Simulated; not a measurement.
The numbers below are computed, except where a source is named.
The bohrium anion Bh- inside a hard spherical wall (all orbitals vanish at R), configuration held at [Rn] 5f14 6d6 7s2 and not refilled when levels cross. Code: a radial shooting solver on a logarithmic mesh with Libxc functionals. Model: scalar-relativistic Kohn-Sham, r2SCAN, spin-polarised, spherical densities, finite nucleus; open shells are filled with parallel spins first (spin-orbit coupling, left out, can overturn this in heavy ions); meta-GGA in the generalised Kohn-Sham scheme; Fermi nuclear charge, rms radius 5.97 fm (estimated from 0.836 A^(1/3) + 0.57 fm). Eigenvalues in eV for spin up, with the zero of energy where the potential of the charges vanishes at infinity; a dash marks a level that is unbound or too diffuse for the functional's potential to be trusted. A positive occupied level is held by the wall or, in an anion where self-interaction has pushed it up, behind a barrier. The pressure on the wall is -dE/dV.

R (bohr)  E (hartree)  kinetic (hartree)    e(6p)    e(5f)   e(7s)   e(6d)  e(7p, empty)  e(7d, empty)  pressure (GPa)
15        -41485.1383          52915.505  -39.198  -30.305  -2.852   0.397         2.841         4.020          0.0193
10        -41485.1297          52915.471  -37.977  -29.137  -1.920   1.491         3.948         7.214          0.0711
8         -41485.1163          52915.534  -37.290  -28.453  -1.424   2.087         4.953        10.417           0.494
6         -41485.0336          52915.961  -35.154  -26.249   0.243   3.931         8.052        18.109            6.41
5         -41484.8494          52916.820  -32.349  -23.258   2.824   6.442        12.524        27.197            29.5
4         -41484.2059          52919.505  -26.635  -16.903   9.723  12.148        23.940        46.954             173
3         -41481.3177          52931.046  -13.720   -1.859  33.353  27.887        60.312        99.638            1590
2         -41458.8845          53017.950   37.903   50.854  161.18  98.692        228.45        306.22           35600
1.5       -41387.0480          53272.655   161.82   143.25  451.11  261.68        571.96        691.40          302000

Time and hardware: 9 timed runs behind this needed 0.39 to 0.64 s of wall time each (median 0.43 s), on one thread (processor not recorded).
